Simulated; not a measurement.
Task: The mean radii <r> (bohr) of the occupied orbitals of an atom or ion are listed with their occupations. Calculated with a radial shooting solver on a logarithmic mesh with Libxc functionals: scalar-relativistic Kohn-Sham, r2SCAN, spin-polarised, spherical densities, finite nucleus; meta-GGA in the generalised Kohn-Sham scheme; Fermi nuclear charge, rms radius of each element as measured or else 0.836 A^(1/3) + 0.57 fm.

| orbital | occ. | <r> |
|---|---|---|
| 1s down | 1 | 0.01181 |
| 1s up | 1 | 0.01181 |
| 2s up | 1 | 0.04949 |
| 2s down | 1 | 0.04949 |
| 2p up | 3 | 0.04751 |
| 2p down | 3 | 0.04751 |
| 3s up | 1 | 0.1280 |
| 3s down | 1 | 0.1280 |
| 3p up | 3 | 0.1345 |
| 3p down | 3 | 0.1345 |
| 3d up | 5 | 0.1232 |
| 3d down | 5 | 0.1231 |
| 4s up | 1 | 0.2746 |
| 4s down | 1 | 0.2747 |
| 4p up | 3 | 0.2999 |
| 4p down | 3 | 0.2999 |
| 4d up | 5 | 0.3100 |
| 4d down | 5 | 0.3100 |
| 4f up | 7 | 0.2995 |
| 4f down | 7 | 0.2995 |
| 5s up | 1 | 0.5580 |
| 5s down | 1 | 0.5571 |
| 5p up | 3 | 0.6325 |
| 5p down | 3 | 0.6315 |
| 5d up | 5 | 0.7268 |
| 5d down | 5 | 0.7262 |
| 6s up | 1 | 1.207 |
| 6s down | 1 | 1.211 |
| 6p up | 3 | 1.496 |
| 6p down | 3 | 1.501 |
| 5f up | 7 | 1.000 |
| 5f down | 4 | 1.007 |
| 6d up | 1 | 2.175 |

Name the element and its charge. Open shells, if any, are filled with parallel spins first.

Result: Z = 101, mendelevium, charge +3: Md3+ in [Rn] 5f11 6d1. The 1s radius gives Z: for a bare nucleus <r> = (2 gamma + 1)/(2Z) with gamma = sqrt(1 - (Z/c)^2), 0.01164 bohr for Z = 101, and screening makes it slightly larger (0.01181 here). The occupations add up to 98, and the charge is Z minus that.

The calculation behind this needed 0.32 s on one thread (processor not recorded).
